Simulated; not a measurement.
Reactions of BF2GaH2 (`F[BH][GaH][F]`).

Program: an electronic-structure code. Geometries: PBE0-D4/def2-TZVP. ΔE: electronic, gas phase. CCSD(T)/CBS adds triple-zeta CCSD(T) − MP2 to the extrapolated MP2 energy (def2 sets, frozen cores). This one scheme is used for every species, atoms too. Functionals use def2-TZVPP. B3LYP here is the variant with VWN-RPA as its local correlation; programs differ in this. No spin–orbit coupling; open shells (•) take unrestricted orbitals. Spin–orbit coupling would lower the free atoms: a little for B, F; clearly for Ga. Elements past krypton have def2 core potentials. Bonds to Br, Ga, I are less sure, by a few kJ/mol each and by 10 to 20 or more in all where they break to atoms, as the def2 sets lack core-valence functions. Scalar relativity is left out up to krypton. Each species was taken in one conformer, which may not be the lowest.

```csv
reaction,B3LYP-D4 (kJ/mol)
`F[BH][GaH][F]` + `C[SiH](N)[GaH2]` → `[F][GaH][GaH2]` + `C[SiH](N)BF`,-28
`F[BH][GaH][F]` + `FC(F)(F)O[SiH3]` → `FBOC(F)(F)F` + `[F][GaH][SiH3]`,-92
`F[BH][GaH][F]` + `[AlH2][CH2]CBr` → `FBC[CH2][AlH2]` + `[F][GaH][Br]`,-196
`F[BH][GaH][F]` + `[SiH3]CI` → `[F][GaH][I]` + `FBC[SiH3]`,-226
`F[BH][GaH][F]` + H–F → `FBF` + `[F][GaH2]`,-190
`F[BH][GaH][F]` + `OBOCF` → `OBOBF` + `F[CH2][GaH][F]`,-176
`F[BH][GaH][F]` + `C[CH](F)[AlH2]` → `C[CH]([AlH2])BF` + `[F][GaH][F]`,-236
`F[BH][GaH][F]` → B• + 2 F• + Ga• + 2 H•,1970
`F[BH][GaH][F]` + `[SiH3]O[SiH2]S` → `[F][GaH][O][SiH3]` + `FB[SiH2]S`,44
`F[BH][GaH][F]` + H₂ → `[BH2][GaH][F]` + H–F,121
```

(1) Give the CCSD(T)/CBS values in the same order. (Best estimate.)

Largest T1 diagnostic: 0.015, for `F[BH][GaH][F]`.

## Answers

(1) Computed: -27, -91, -202, -225, -182, -179, -249, 1986, 41, 109 kJ/mol.

Wall times of runs on species here (2 to 12 atoms): PBE0-D4/def2-TZVPP single point (27 runs), 0.05 to 4.2 s each on 2 to 4 threads; PBE0-D4/def2-TZVP vibrational analysis (23 runs), 0.15 s to 2.8 min each on 2 to 4 threads, plus one NVIDIA H100 GPU for one of the runs. They ran on various AMD EPYC, Arm Neoverse and Intel Xeon processors (where recorded). Some hosts and some GPUs were shared, so the times are rough. The program was a development build.
